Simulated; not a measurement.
Input:

Input:
```yaml
crystal:
  periodic: [false, false, false]
  atoms:
    - {symbol: Ga, position_ang: [-0.49701971, -0.45493974, -0.72799179]}
    - {symbol: F, position_ang: [0.48295818, 0.38627509, 0.71665799]}
basis:
  gaussian:
    orbitals: def2-TZVP
hamiltonian:
  xc: b3lyp
  dispersion: d3bj
magnetization: {spin_polarized: true, initial_magnetization: 2}
relax: {f_tol: 0.002, max_steps: 150}
```

Task: What final total energy does it print?

Result: -2024.70227 Eh (B3LYP-D3(BJ)/def2-TZVP). The basis has 79 functions.

This is an excited triplet: at this geometry the singlet lies 3.72 eV lower at CCSD(T)/CBS(aug-cc-pVTZ,aug-cc-pVQZ).
